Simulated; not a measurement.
Input (PBE/def2-TZVPD):

Input:
```yaml
crystal:
  periodic: [false, false, false]
  atoms:
    - {symbol: Si, position_ang: [-1.43532087, 0.18288973, 0.37824352]}
    - {symbol: As, position_ang: [0.76135491, -0.12528119, -0.23192483]}
    - {symbol: H, position_ang: [-2.31529634, -0.68746336, -0.47729167]}
    - {symbol: H, position_ang: [-2.07482691, 1.54569124, 0.22889579]}
    - {symbol: H, position_ang: [-1.88496074, -0.16989847, 1.77890948]}
    - {symbol: H, position_ang: [1.24486416, 0.88549353, 0.82759657]}
basis:
  gaussian:
    orbitals: def2-TZVPD
hamiltonian:
  xc: {name: PBE}
total_charge: -1
output: {forces: true}
```

End of the output:

```
integrals: 0.05 GiB planned
886 factors; their error is unknown
mean field: 0.39 GiB planned
mean field evaluation 1: about -68771.0238 eV, gradient 2.4e1 eV
mean field evaluation 2: about -68771.2329 eV, gradient 2.3e1 eV
mean field evaluation 4: about -68771.8718 eV, gradient 8.7e-1 eV
mean field evaluation 8: about -68771.8614 eV, gradient 1.1e-1 eV
mean field evaluation 16: about -68771.8614 eV, gradient 4.5e-5 eV
mean field -68771.86141735 eV, -2527.3192918457 hartree, gradient 4.5e-5 eV, S^2 0.000000; 0 other end points of the search recorded, 0 dependent functions left out
the calculation of the forces begins
reference -68771.86146196 eV, -2527.3192934850 hartree; 26, 26 occupied and 107, 107 virtual orbitals, 886 factors
Total energy: -68771.86146196 eV, -2527.3192934850 hartree
Atom 0 at    -1.435321     0.182890     0.378244 Å, force     0.171799     0.007452    -0.012797 eV/Å
Atom 1 at     0.761355    -0.125281    -0.231925 Å, force     0.051816    -0.111351    -0.129593 eV/Å
Atom 2 at    -2.315296    -0.687463    -0.477292 Å, force    -0.111766    -0.118380    -0.117336 eV/Å
Atom 3 at    -2.074827     1.545691     0.228896 Å, force    -0.084420     0.191743    -0.032211 eV/Å
Atom 4 at    -1.884961    -0.169898     1.778909 Å, force    -0.056556    -0.060030     0.195263 eV/Å
Atom 5 at     1.244864     0.885494     0.827597 Å, force     0.029126     0.090566     0.096673 eV/Å
Dipole moment:     0.085201    -0.012120    -0.023852 e Å
```

It need not be the lowest isomer of its formula. Whether it binds its extra electron was not tested at this geometry.
